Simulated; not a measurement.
Reaction (cleavage of the Si–Sb bond): `[CH3][Sb]([NH2])[SiH3]` + `C=C[Si](N)(O)Cl` → `C=C[Si](N)(Cl)O[SiH3]` + `[CH3][SbH][NH2]`

Gas-phase electronic energies from the program, PBE0-D4/def2-TZVP geometries. CCSD(T)/CBS adds triple-zeta CCSD(T) − MP2 to the extrapolated MP2 energy (def2 sets, frozen cores). Functionals use def2-TZVPP. B3LYP here is the variant with VWN-RPA as its local correlation; programs differ in this. Elements past krypton have def2 core potentials. For Sb outer-core shells are correlated without core-valence functions, which leaves a few kJ/mol of doubt a bond. Each species was taken in one conformer, which may not be the lowest.

`[CH3][Sb]([NH2])[SiH3]`:

Z-matrix (Å, degrees):
```
C
Sb 1 2.155
H 1 1.091 2 109.9
H 1 1.090 2 108.1 3 119.4
H 1 1.090 2 110.4 3 -120.9
N 2 2.047 1 93.8 3 168.5
Si 2 2.587 1 92.7 3 70.9
H 6 1.013 2 113.8 1 -71.1
H 6 1.012 2 111.5 1 166.7
H 7 1.492 2 109.4 1 52.9
H 7 1.489 2 111.0 1 172.1
H 7 1.490 2 111.6 1 -66.9
```

`C=C[Si](N)(O)Cl`:

Cartesian coordinates in Å:
```
C -0.863 -0.960 -1.447
C 0.171 -1.097 -0.620
Si 0.602 0.154 0.670
N -0.758 1.141 0.957
O 1.879 1.107 0.291
Cl 1.270 -0.877 2.324
H -1.099 -1.701 -2.205
H -1.517 -0.094 -1.398
H 0.798 -1.982 -0.712
H -0.633 1.983 1.497
H -1.646 0.712 1.166
H 1.796 1.612 -0.521
```

`C=C[Si](N)(Cl)O[SiH3]`:

```xyz
15

C    -1.100   -0.332    2.257
C    -1.286   -0.976    1.108
Si   -0.395   -0.536   -0.442
N     0.407   -1.886   -1.082
Cl   -1.701    0.047   -1.929
O     0.546    0.751   -0.101
Si    1.305    2.025   -0.801
H    -0.411    0.505    2.331
H    -1.625   -0.609    3.167
H    -1.986   -1.807    1.080
H     0.586   -1.976   -2.067
H     1.033   -2.439   -0.521
H     2.292    2.550    0.174
H     0.325    3.087   -1.139
H     2.011    1.597   -2.037
```

`[CH3][SbH][NH2]`:

Cartesian coordinates in Å:
```
C -0.663 0.984 -0.796
Sb -0.293 -1.104 -0.446
N 0.317 -0.815 1.477
H -1.575 1.268 -0.273
H -0.788 1.164 -1.865
H 0.170 1.579 -0.423
H 1.248 -1.040 -1.221
H 1.212 -0.350 1.559
H 0.372 -1.686 1.989
```

CCSD(T)/CBS gives -77.1 kJ/mol.

(1) Another level gave -80.6 kJ/mol. Which?
A. SCS-MP2/def2-TZVPP
B. r2SCAN/def2-TZVPP
C. PBE0/def2-TZVPP
D. B3LYP/def2-TZVPP

Largest T1 diagnostic among the species: 0.013.

Answers

(1) D. B3LYP -80.6, r2SCAN -72.8, PBE0 -64.0, SCS-MP2/def2-TZVPP -88.6 kJ/mol.

In def2-TZVPP, CCSD(T) changes the Hartree–Fock value by +28.4 kJ/mol (the triples alone add +4.9 kJ/mol) and MP2 changes it by +28.7 kJ/mol. From PBE to PBE0 (25 % exact exchange), in def2-TZVPP and without D4, ΔE moves by −9.5 kJ/mol.

CCSD(T)/CBS has its own doubt, a few kJ/mol and more with outer-core shells, so smaller differences from it don't rank the levels.

Wall-clock times of runs on species here (9 to 15 atoms): PBE0-D4/def2-TZVPP single point (4 runs), 2.6 to 6 s each on 2 to 4 threads, plus one NVIDIA H100 GPU for 2 of the runs; PBE0-D4/def2-TZVP relaxation (4 runs), 20 s to 2.7 min each on 2 to 4 threads, plus one NVIDIA H100 GPU for 2 of the runs; CCSD(T)/def2-TZVPP single point (4 runs), 5.5 s to 4.8 min each on 2 to 4 threads, plus one NVIDIA H100 GPU for 2 of the runs; PBE0-D4/def2-TZVP vibrational analysis, 2.1 min on 2 threads. They ran on AMD EPYC 7R13 or Arm Neoverse V1. The hosts and some GPUs were shared, and the program was a development build.
